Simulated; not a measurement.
Consider the ligand exchange at the Sn–F bond: `[F][Sn]([F])([F])[F]` + `CNC` → `C[N](C)[Sn]([F])([F])[F]` + H–F.

Isolated molecules relaxed with PBE0-D4/def2-TZVP; ΔE leaves out vibrations. CCSD(T)/CBS adds triple-zeta CCSD(T) − MP2 to the extrapolated MP2 energy (def2 sets, frozen cores). This one scheme is used for every species. DFT in def2-TZVPP. def2 core potentials past Kr. For Sn outer-core shells are correlated without core-valence functions, which leaves a few kJ/mol of doubt a bond. One conformer a species, not always the lowest.

`[F][Sn]([F])([F])[F]`:

Z-matrix (Å, degrees):
```
Sn
F 1 1.876
F 1 1.876 2 109.5
F 1 1.876 2 109.5 3 -120.0
F 1 1.876 2 109.5 3 120.0
```

`CNC`:

Z-matrix (Å, degrees):
```
C
N 1 1.445
H 1 1.094 2 109.4
H 1 1.092 2 110.0 3 117.9
H 1 1.104 2 114.0 3 -120.2
C 2 1.445 1 112.8 3 65.3
H 2 1.011 1 109.8 3 -171.9
H 6 1.104 2 114.0 1 54.9
H 6 1.094 2 109.4 1 -65.3
H 6 1.092 2 110.0 1 176.8
```

`C[N](C)[Sn]([F])([F])[F]`:

Z-matrix (Å, degrees):
```
C
N 1 1.451
H 1 1.096 2 108.7
H 1 1.099 2 113.3 3 -119.9
H 1 1.092 2 110.7 3 117.8
C 2 1.451 1 114.0 3 60.3
Sn 2 1.978 1 118.2 3 -154.2
H 6 1.099 2 113.3 1 59.7
H 6 1.096 2 108.7 1 -60.2
H 6 1.092 2 110.7 1 -178.0
F 7 1.901 2 118.9 1 -72.4
F 7 1.893 2 110.0 1 48.0
F 7 1.893 2 110.0 1 167.3
```

H–F:

Cartesian coordinates in Å:
```
F -0.377 -0.191 0.182
H 0.377 0.191 -0.182
```

Question: Is it downhill or uphill in electronic energy at CCSD(T)/CBS, and by how much? (An estimate is asked.)

Answer: Computed: Uphill: ΔE = +3.6 kcal/mol.

Question: What do these levels give: B97M-V, r2SCANh-D4, BHLYP-D4, ωB97M-V, MP2/def2-TZVPP, SCS-MP2/def2-TZVPP? (Estimate.)

Answer: the program gave: B97M-V 10.2, r2SCANh-D4 6.9, BHLYP-D4 5.8, ωB97M-V 6.4, MP2/def2-TZVPP 2.4, SCS-MP2/def2-TZVPP 4.4 kcal/mol.

Largest T1 diagnostic among the species: 0.015.

At CCSD(T), def2-SVP lies +1.8 kcal/mol from the extrapolated value and def2-TZVPP +0.3 kcal/mol. From BLYP to BHLYP (50 % exact exchange), in def2-TZVPP and without D4, ΔE moves by −1.1 kcal/mol.

Wall-clock times of runs on species here (2 to 13 atoms): BHLYP-D4/def2-TZVPP single point (4 runs), 0.2 to 10 s each on 2 threads, plus one NVIDIA H100 GPU for one of the runs; PBE0-D4/def2-TZVP vibrational analysis (4 runs), 1.2 s to 1.9 min each on 2 threads, plus one NVIDIA H100 GPU for one of the runs. The processor was AMD EPYC 7R13 (where recorded). Some hosts and some GPUs were shared, so the times are rough. The program was a development build.
